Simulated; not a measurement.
Program: an electronic-structure code.

The input (input.yaml):

```yaml
crystal:
  periodic: [false, false, false]
  atoms:
    - { symbol: "N", position_ang: [0.101397, 2.926553, 0.936188] }
    - { symbol: C, position_ang: [0.78688, 2.078796, 0.300124] }
    - { symbol: Al, position_ang: [0.260679, 0.200065, -0.062126] }
    - { symbol: C, position_ang: [-0.937329, -1.285189, 0.043739] }
    - { symbol: C, position_ang: [0.426325, -1.581132, -0.729964] }
    - { symbol: H, position_ang: [-0.779043, 2.551631, 1.259578] }
    - { symbol: H, position_ang: [1.750354, 2.448729, -0.067343] }
    - { symbol: H, position_ang: [-1.829749, -1.365579, -0.576802] }
    - { symbol: H, position_ang: [-1.07227, -1.870917, 0.952898] }
    - { symbol: H, position_ang: [0.299584, -1.830415, -1.783322] }
    - { symbol: H, position_ang: [0.251397, 3.026553, 0.936188] }
basis:
  gaussian: { orbitals: def2-SVP }
hamiltonian:
  xc: hf
neb:
  order_check: false
  images: 7
  f_tol: 0.03
  max_iterations: 8
  initial_path: linear
  final_atoms:
    - { symbol: "N", position_ang: [-0.23912903, 2.65179905, 1.06590977] }
    - { symbol: C, position_ang: [0.58245295, 2.00096818, 0.36021793] }
    - { symbol: Al, position_ang: [0.10792211, 0.1206876, -0.01769792] }
    - { symbol: C, position_ang: [-0.96702619, -1.45360332, -0.01458806] }
    - { symbol: C, position_ang: [0.44779695, -1.61902698, -0.73803056] }
    - { symbol: H, position_ang: [0.06062639, 3.60452343, 1.23093878] }
    - { symbol: H, position_ang: [1.50305044, 2.47751862, -0.00214558] }
    - { symbol: H, position_ang: [-1.82641907, -1.58002612, -0.67294169] }
    - { symbol: H, position_ang: [-1.09370673, -2.07534499, 0.87163219] }
    - { symbol: H, position_ang: [0.3793244, -1.84361694, -1.80288472] }
    - { symbol: H, position_ang: [1.1104068, -2.34087754, -0.25971014] }
```

Run as:

```bash
$ dft run input.yaml --threads 1 --pin off --max-ram 2048MiB --backend cpu --events-out ev --progress --plain --runs-dir out
```

Question: What happens when this is run, and what is wrong with the input?

Answer: The last atom was typed 0.18 Å from the first. The program accepted the input, but its numbers aren't properties of this system. The run was cut off at its time limit.

```
WARN: NEB end point (image 0): max|allowed force component| = 1.946e3 eV/Å (the criterion of neb.relax_end_points is 1.000e-2). That is over neb.f_tol: it is no minimum, so the barrier can be far off. Relax it first
NEB end point (image 8): max|allowed force component| = 1.556e-3 eV/Å (the criterion of neb.relax_end_points is 1.000e-2)
NEB iter   1: max|band force component| = 1.167e1 eV/Å  barrier→ = 0.0000 eV  barrier← = 265.9656 eV  Δτ_max = 0.2000 Å  (1634 SCF iters)
NEB iter   2: max|band force component| = 5.043e0 eV/Å  barrier→ = 0.0000 eV  barrier← = 265.9656 eV  Δτ_max = 0.2000 Å  (372 SCF iters)
NEB iter   3: max|band force component| = 3.361e0 eV/Å  barrier→ = 0.0000 eV  barrier← = 265.9656 eV  Δτ_max = 0.2000 Å  (305 SCF iters)
NEB iter   4: max|band force component| = 3.840e0 eV/Å  barrier→ = 0.0000 eV  barrier← = 265.9656 eV  Δτ_max = 0.1006 Å  (276 SCF iters)
Error: SIGTERM received: run cancelled behind 1284 evaluations of the mean field
```

The run behind this (11 atoms in its input) was stopped at its time limit after 90 s of wall time on one thread of Arm Neoverse V2, with a peak memory of 0.24 GiB. The host was shared, so the time is rough. The program was a development build.
